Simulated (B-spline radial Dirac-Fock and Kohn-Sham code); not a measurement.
Magnetic form factor of the 4d shell of Ds⁶⁶⁺

System: darmstadtium as Ds⁶⁶⁺, configuration [Kr] 4d8 (predicted ground configuration).

Model: Dirac-Fock orbitals of the configuration average with a finite nucleus. Program: a radial B-spline solver. ⟨j_K⟩ is the integral of the 4d radial density with the spherical Bessel function j_K(4πsr), s = sin θ/λ.

```tsv
s (Å⁻¹)	⟨j0⟩	⟨j2⟩	⟨j4⟩
0	1.0000	0.0000	0.0000
0.05	0.9987	0.0005	0.0000
0.1	0.9950	0.0020	0.0000
0.15	0.9887	0.0045	0.0000
0.2	0.9800	0.0080	0.0000
0.25	0.9689	0.0123	0.0001
0.3	0.9556	0.0176	0.0001
0.35	0.9399	0.0237	0.0002
0.4	0.9222	0.0307	0.0003
0.45	0.9024	0.0383	0.0005
0.5	0.8808	0.0466	0.0008
0.6	0.8324	0.0647	0.0017
0.7	0.7782	0.0846	0.0030
0.8	0.7195	0.1054	0.0049
0.9	0.6575	0.1264	0.0075
1	0.5937	0.1470	0.0109
1.1	0.5294	0.1665	0.0151
1.2	0.4658	0.1844	0.0202
1.4	0.3449	0.2131	0.0328
1.6	0.2384	0.2304	0.0481
```

Radial moments of the shell: ⟨r²⟩ = 0.06835, ⟨r⁴⟩ = 0.006831, ⟨r⁶⟩ = 0.0008920 in powers of bohr.

Values without a named source are computed, but for edge energies of neutral atoms, which are taken from tables.
